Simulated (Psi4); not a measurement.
germanium atom (Ge), triplet.

Input for Psi4:
```
memory 2 GB

molecule mol {
0 3
  Ge    0.000000    0.000000    0.000000
}

set basis 6-31g*
set reference uks

energy('pbe')
print_variables()
```

Question: Estimate the total energy that PBE/6-31G* (Psi4 1.11) returns for this input.

Answer: -2076.331084 Ha

Question: What <S^2> does PBE/6-31G* give?

Answer: 2.002

Question: Estimate the number of basis functions that PBE/6-31G* returns for this input.

Answer: 35

Question: Give the dipole moment at the level PBE/6-31G*.

Answer: 0.00 D

These values belong to the state on which the SCF converged, which isn't shown to be the lowest.
